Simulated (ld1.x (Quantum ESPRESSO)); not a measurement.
# Pseudopotential generation for neptunium: PAW, PBE, scalar-relativistic.

neptunium (Np), PAW, made with ld1.x (Quantum ESPRESSO) 7.5 (PBE, scalar-relativistic). Core [Xe] 4f14 5d10 6s2, reference 5f3 6p6 6d2 7s2 7p0. Waves: 7s (bound): rcut 2.95, rcutus 3.55 bohr; 7s channel at 1 Ry: rcut 2.95, rcutus 3.55 bohr; 6p (bound): rcut 2.60, rcutus 2.85 bohr; 7p (bound, empty): rcut 2.60, rcutus 2.85 bohr; 6d (bound): rcut 2.85, rcutus 3.80 bohr; 6d channel at 0.25 Ry: rcut 2.85, rcutus 3.80 bohr; 5f (bound): rcut 1.50, rcutus 1.85 bohr; 5f channel at -0.05 Ry: rcut 1.50, rcutus 1.85 bohr. Local part: all-electron potential smoothed inside 2.10 bohr (lloc = -1). Core correction: Bessel-smoothed model core inside 1.10 bohr. Augmentation charge: BG, radius 1.50 bohr.

Does this generation succeed?

No. ld1.x (Quantum ESPRESSO) 7.5 stopped with "run_pseudo: Errors in PS-KS equation": the pseudo-atom solver did not find the valence states with the expected number of nodes, which is the usual sign of a ghost state. Before that it printed "Warning: n=1, l=0 expected 0 nodes, found 1".

The calculation behind this lasted 1.1 s of wall time on one thread (processor not recorded).
